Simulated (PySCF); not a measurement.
A series of substituents X on one scaffold: cyclopropyl-X. Gas-phase values, no solvent. One relaxed conformer stands for each flexible species; it need not be the lowest. Strings in code marks are SMILES.

The S1 excitation (TDA) from two functionals at the same geometries (B3LYP-D3(BJ)/def2-TZVP), both in PySCF: PBE-D3(BJ)/def2-TZVP and B3LYP-D3(BJ)/def2-TZVP. B3LYP has the VWN-RPA correlation part, as in Gaussian. Excitations are Tamm–Dancoff values on a coarser integration grid. The basis has no diffuse functions, so Rydberg states are missing or too high.

| species | PBE-D3(BJ)/def2-TZVP (eV) |
|---|---|
| X = methoxy (`C1(OC)CC1` (C–O–C–C torsion 83°)) | 6.49 |
| X = amino (`C1(N)CC1`) | 6.03 |
| X = thioformyl | 2.46 |
| X = AlH2 (`[AlH2][CH]1CC1`) | 4.49 |

Task: What does B3LYP-D3(BJ)/def2-TZVP give for each?

Result: 
- X = methoxy (`C1(OC)CC1` (C–O–C–C torsion 83°)): 7.14
- X = amino (`C1(N)CC1`): 6.43
- X = thioformyl: 2.55
- X = AlH2 (`[AlH2][CH]1CC1`): 4.89
Over these rows, drawn at random from the members with no instability flagged (it was tested for open shells, ions and some series alone), PBE minus B3LYP-D3(BJ): mean -0.38 eV, from -0.65 eV to -0.09 eV.
